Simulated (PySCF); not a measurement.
hydrogen bromide (HBr), singlet, at a GFN2-xTB geometry.

The PySCF input:
```python
from pyscf import gto, scf, dft

mol = gto.Mole()
mol.atom = '''
    Br   -0.00000000   -0.00000000   -0.03893503
    H     0.00000000    0.00000000    1.36272591
'''
mol.basis = 'cc-pvdz'
mol.verbose = 4
mol.build()

mf = dft.RKS(mol)
mf.xc = 'camb3lyp'
mf = mf.density_fit(auxbasis='def2-universal-jkfit')
mf.kernel()
```

### Question
What does this run give for the nuclear repulsion energy, number of basis functions, HOMO-LUMO gap, HOMO energy, Mulliken (on the basis functions themselves) charges in atom order?

### Answer

nuclear repulsion energy: 13.2138 Eh
number of basis functions: 32
HOMO-LUMO gap: 11.20 eV
HOMO energy: -9.89 eV
Mulliken (on the basis functions themselves) charges in atom order: Br1 -0.12, H2 0.12
